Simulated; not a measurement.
All-electron atom: V II in [Ar] 3d4 (the NIST ground configuration). Calculated with a radial shooting solver on a logarithmic mesh with Libxc functionals: non-relativistic Kohn-Sham, exchange-only r2SCAN, spin-polarised, spherical densities, point nucleus; open shells are filled with parallel spins first; meta-GGA in the generalised Kohn-Sham scheme.

Radial electron density D(r) = 4 pi r^2 rho(r):

r (bohr),D(r) (e/bohr),spin D(r)
0.002797,0.7068,-0.0000788
0.003613,1.136,-0.000127
0.00463,1.780,-0.000198
0.005981,2.792,-0.000311
0.007665,4.243,-0.000473
0.009822,6.311,-0.000705
0.01269,9.234,-0.00104
0.01626,12.88,-0.00145
0.021,17.31,-0.00198
0.02691,21.74,-0.00258
0.03449,25.41,-0.00325
0.04455,27.25,-0.00412
0.05709,26.43,-0.00545
0.07375,23.49,-0.00778
0.0945,20.91,-0.0107
0.1211,21.33,-0.0100
0.1564,25.42,0.00921
0.2005,29.29,0.0773
0.259,27.76,0.248
0.3318,20.03,0.561
0.4252,11.78,1.04
0.5493,9.053,1.66
0.7039,11.03,2.23
0.9093,11.67,2.49
1.165,8.700,2.29
1.493,4.704,1.77
1.929,1.965,1.15
2.472,0.7769,0.635
3.193,0.2873,0.275
4.091,0.09143,0.0908
5.243,0.02023,0.0202

D(r) has 3 maxima, at r = 0.0467, 0.217, 0.839 bohr, and minima at 0.104, 0.536 bohr, inside which lie 2.13, 10.52 electrons.

Run time: the calculation behind this took 0.15 s (wall time) on one thread (processor not recorded).
